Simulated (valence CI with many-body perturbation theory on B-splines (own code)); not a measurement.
E1 transitions of Rn LXXIX

Method: relativistic CI+MBPT: six valence electrons over a frozen Dirac-Fock core [He], radial functions for each j: 9 s, 9 p, 8 d, 6 f, 3 g, 1 h, with the one-electron correlation potential Σ1 (screened to all orders), the two-electron term Σ2, the three-electron term Σ3, Breit, model QED; selected single and double excitations, second order for the rest, scaled by the run's own slope (own B-spline code, finite nucleus).

No measured spectrum was set against this ion. As an estimate, large intervals hold to a few tenths of a per cent, small ones and those within an open d or f shell to about a per cent. Among the levels kept, up to 1900 cm⁻¹ of a level comes from second order outside the variational space, and about a tenth of that is noise between levels of different J, which matters for small intervals.

Lines 101 to 150 of 228 in falling wavelength, among levels below 15318 eV, chosen from the strongest by gf and those to the six lowest levels. Wavelengths and rates use the calculated energies. Electric multipoles are in the length gauge with retardation, E1 and E2 with the static RPA response of the core. Weak lines are less certain than strong ones. Lines between different terms over intervals too small for the method are left out, as are lines whose strength nearly cancels. The highest levels of a list are the least certain.

Levels are named by their leading jj configuration (3d3/2^4 stands for four electrons in 3d with j = 3/2), which in mixed levels can hold well under half, so a name can repeat and another be missing. Letters in brackets count levels of one name in rising energy.

| λ vac (nm) | Upper | Lower | A (s⁻¹) | S (a.u.) with core polarisation | S without |
| --- | --- | --- | --- | --- | --- |
| 1.059 | (2s^2 2p1/2^2 2p3/2 3d5/2) J=2 | (2s^2 2p1/2^2 2p3/2 3p1/2) J=1 | 5.94e+09 | 1.74e-05 | 1.74e-05 |
| 1.044 | (2s^2 2p1/2^2 2p3/2 3d5/2) J=3 | (2s^2 2p1/2^2 2p3/2 3p1/2) J=2 | 3.02e+10 | 1.18e-04 | 1.18e-04 |
| 0.7254 | (2s^2 2p1/2 2p3/2^2 3p1/2) J=2 [b] | (2s^2 2p1/2^2 2p3/2 3d5/2) J=3 | 1.03e+10 | 9.71e-06 | 9.71e-06 |
| 0.6741 | (2s^2 2p1/2 2p3/2^2 3s) J=3 | (2s^2 2p1/2^2 2p3/2 3p3/2) J=2 | 1.73e+10 | 1.83e-05 | 1.83e-05 |
| 0.5454 | (2s^2 2p3/2^4) J=0 | (2s 2p1/2^2 2p3/2^3) J=1 | 3.09e+11 | 2.47e-05 | 2.48e-05 |
| 0.4155 | (2s^2 2p1/2 2p3/2^2 3p1/2) J=2 [a] | (2s^2 2p1/2^2 2p3/2 3s) J=2 | 3.99e+10 | 7.07e-06 | 7.07e-06 |
| 0.4074 | (2s^2 2p1/2 2p3/2^2 3p1/2) J=2 [b] | (2s^2 2p1/2^2 2p3/2 3s) J=1 | 2.15e+11 | 3.58e-05 | 3.58e-05 |
| 0.4059 | (2s^2 2p1/2 2p3/2^2 3p1/2) J=2 [b] | (2s^2 2p1/2^2 2p3/2 3s) J=2 | 1.17e+11 | 1.93e-05 | 1.93e-05 |
| 0.3975 | (2s^2 2p1/2 2p3/2^2 3p1/2) J=0 | (2s^2 2p1/2^2 2p3/2 3s) J=1 | 4.43e+11 | 1.37e-05 | 1.37e-05 |
| 0.3789 | (2s 2p1/2^2 2p3/2^2 3s) J=3 | (2s^2 2p1/2^2 2p3/2 3s) J=2 | 1.40e+13 | 2.64e-03 | 2.64e-03 |
| 0.3780 | (2s 2p1/2^2 2p3/2^2 3p1/2) J=3 | (2s^2 2p1/2^2 2p3/2 3p1/2) J=2 | 1.37e+13 | 2.55e-03 | 2.55e-03 |
| 0.3780 | (2s 2p1/2^2 2p3/2^2 3p1/2) J=2 [a] | (2s^2 2p1/2^2 2p3/2 3p1/2) J=2 | 1.56e+12 | 2.08e-04 | 2.09e-04 |
| 0.3779 | (2s 2p1/2^2 2p3/2^2 3p1/2) J=2 [a] | (2s^2 2p1/2^2 2p3/2 3p1/2) J=1 | 1.24e+13 | 1.65e-03 | 1.65e-03 |
| 0.3758 | (2s 2p1/2^2 2p3/2^2 3s) J=2 [a] | (2s^2 2p1/2^2 2p3/2 3s) J=1 | 8.03e+12 | 1.05e-03 | 1.05e-03 |
| 0.3745 | (2s 2p1/2^2 2p3/2^2 3s) J=2 [a] | (2s^2 2p1/2^2 2p3/2 3s) J=2 | 8.20e+12 | 1.06e-03 | 1.06e-03 |
| 0.3692 | (2s 2p1/2^2 2p3/2^3) J=2 | (2s^2 2p1/2^2 2p3/2^2) J=2 | 4.45e+13 | 5.52e-03 | 5.53e-03 |
| 0.3673 | (2s 2p1/2 2p3/2^4) J=0 | (2s^2 2p1/2 2p3/2^3) J=1 | 8.91e+13 | 2.18e-03 | 2.18e-03 |
| 0.3661 | (2s 2p1/2^2 2p3/2^3) J=1 | (2s^2 2p1/2^2 2p3/2^2) J=0 | 2.89e+13 | 2.10e-03 | 2.10e-03 |
| 0.3648 | (2s 2p1/2^2 2p3/2^2 3s) J=1 [a] | (2s^2 2p1/2^2 2p3/2 3s) J=1 | 6.67e+12 | 4.80e-04 | 4.80e-04 |
| 0.3648 | (2s 2p1/2 2p3/2^4) J=1 | (2s^2 2p1/2 2p3/2^3) J=2 | 7.86e+13 | 5.65e-03 | 5.66e-03 |
| 0.3643 | (2p1/2^2 2p3/2^4) J=0 | (2s 2p1/2^2 2p3/2^3) J=1 | 1.80e+14 | 4.29e-03 | 4.29e-03 |
| 0.3638 | (2s 2p1/2^2 2p3/2^2 3s) J=1 [b] | (2s^2 2p1/2^2 2p3/2 3s) J=1 | 7.85e+13 | 5.60e-03 | 5.60e-03 |
| 0.3636 | (2s 2p1/2^2 2p3/2^2 3s) J=1 [a] | (2s^2 2p1/2^2 2p3/2 3s) J=2 | 4.18e+13 | 2.97e-03 | 2.98e-03 |
| 0.3634 | (2s 2p1/2^2 2p3/2^2 3p1/2) J=1 [a] | (2s^2 2p1/2^2 2p3/2 3p1/2) J=2 | 4.18e+13 | 2.97e-03 | 2.97e-03 |
| 0.3634 | (2s 2p1/2^2 2p3/2^2 3p1/2) J=1 [a] | (2s^2 2p1/2^2 2p3/2 3p1/2) J=1 | 6.25e+12 | 4.44e-04 | 4.44e-04 |
| 0.3633 | (2s 2p1/2^2 2p3/2^2 3p1/2) J=1 [b] | (2s^2 2p1/2^2 2p3/2 3p1/2) J=2 | 1.40e+13 | 9.95e-04 | 9.96e-04 |
| 0.3633 | (2s 2p1/2^2 2p3/2^2 3p1/2) J=1 [b] | (2s^2 2p1/2^2 2p3/2 3p1/2) J=1 | 7.75e+13 | 5.50e-03 | 5.51e-03 |
| 0.3632 | (2s 2p1/2^2 2p3/2^2 3p1/2) J=0 | (2s^2 2p1/2^2 2p3/2 3p1/2) J=1 | 4.75e+13 | 1.12e-03 | 1.12e-03 |
| 0.3632 | (2s 2p1/2^2 2p3/2^2 3p1/2) J=2 [b] | (2s^2 2p1/2^2 2p3/2 3p1/2) J=2 | 8.19e+13 | 9.68e-03 | 9.69e-03 |
| 0.3631 | (2s 2p1/2^2 2p3/2^2 3p1/2) J=2 [b] | (2s^2 2p1/2^2 2p3/2 3p1/2) J=1 | 8.97e+12 | 1.06e-03 | 1.06e-03 |
| 0.3629 | (2s 2p1/2^2 2p3/2^2 3s) J=2 [b] | (2s^2 2p1/2^2 2p3/2 3s) J=1 | 1.23e+13 | 1.45e-03 | 1.45e-03 |
| 0.3628 | (2s 2p1/2 2p3/2^4) J=1 | (2s^2 2p1/2 2p3/2^3) J=1 | 1.49e+13 | 1.05e-03 | 1.05e-03 |
| 0.3627 | (2s 2p1/2^2 2p3/2^2 3s) J=1 [b] | (2s^2 2p1/2^2 2p3/2 3s) J=2 | 1.37e+13 | 9.70e-04 | 9.71e-04 |
| 0.3617 | (2s 2p1/2^2 2p3/2^2 3s) J=2 [b] | (2s^2 2p1/2^2 2p3/2 3s) J=2 | 7.48e+13 | 8.74e-03 | 8.75e-03 |
| 0.3599 | (2s 2p1/2^2 2p3/2^2 3s) J=0 | (2s^2 2p1/2^2 2p3/2 3s) J=1 | 4.53e+13 | 1.04e-03 | 1.04e-03 |
| 0.3580 | (2s 2p1/2^2 2p3/2^3) J=1 | (2s^2 2p1/2^2 2p3/2^2) J=2 | 8.01e+13 | 5.44e-03 | 5.45e-03 |
| 0.2006 | (2s 2p1/2 2p3/2^4) J=1 | (2s^2 2p1/2^2 2p3/2^2) J=0 | 1.03e+09 | 1.24e-08 | 1.24e-08 |
| 0.1982 | (2s 2p1/2 2p3/2^4) J=1 | (2s^2 2p1/2^2 2p3/2^2) J=2 | 1.66e+11 | 1.91e-06 | 1.91e-06 |
| 0.1482 | (2s^2 2p1/2^2 2p3/2 3p1/2) J=1 | (2s 2p1/2^2 2p3/2^3) J=1 | 9.98e+09 | 4.81e-08 | 4.80e-08 |
| 0.1482 | (2s^2 2p1/2^2 2p3/2 3p1/2) J=2 | (2s 2p1/2^2 2p3/2^3) J=1 | 3.39e+10 | 2.72e-07 | 2.72e-07 |
| 0.1463 | (2s^2 2p1/2^2 2p3/2 3p1/2) J=1 | (2s 2p1/2^2 2p3/2^3) J=2 | 5.50e+10 | 2.55e-07 | 2.55e-07 |
| 0.1463 | (2s^2 2p1/2^2 2p3/2 3p1/2) J=2 | (2s 2p1/2^2 2p3/2^3) J=2 | 3.61e+09 | 2.79e-08 | 2.79e-08 |
| 0.1406 | (2s^2 2p1/2^2 2p3/2 3s) J=2 | (2s^2 2p1/2 2p3/2^3) J=2 | 6.54e+09 | 4.48e-08 | 4.48e-08 |
| 0.1404 | (2s^2 2p1/2^2 2p3/2 3s) J=1 | (2s^2 2p1/2 2p3/2^3) J=2 | 2.93e+09 | 1.20e-08 | 1.20e-08 |
| 0.1403 | (2s^2 2p1/2^2 2p3/2 3s) J=2 | (2s^2 2p1/2 2p3/2^3) J=1 | 1.30e+09 | 8.89e-09 | 8.90e-09 |
| 0.1402 | (2s^2 2p1/2^2 2p3/2 3s) J=1 | (2s^2 2p1/2 2p3/2^3) J=1 | 1.04e+10 | 4.24e-08 | 4.24e-08 |
| 0.1350 | (2s^2 2p1/2^2 2p3/2 3p3/2) J=1 | (2s 2p1/2^2 2p3/2^3) J=1 | 7.82e+09 | 2.85e-08 | 2.85e-08 |
| 0.1345 | (2s^2 2p1/2^2 2p3/2 3p3/2) J=2 | (2s 2p1/2^2 2p3/2^3) J=1 | 3.43e+09 | 2.06e-08 | 2.06e-08 |
| 0.1340 | (2s^2 2p1/2^2 2p3/2 3p3/2) J=0 | (2s 2p1/2^2 2p3/2^3) J=1 | 4.10e+11 | 4.87e-07 | 4.87e-07 |
| 0.1335 | (2s^2 2p1/2^2 2p3/2 3p3/2) J=3 | (2s 2p1/2^2 2p3/2^3) J=2 | 4.51e+10 | 3.70e-07 | 3.70e-07 |

Cost: the calculation behind this took 6.6 min of wall time on one thread of Intel Xeon at 2.3 GHz. The host was shared with other jobs.
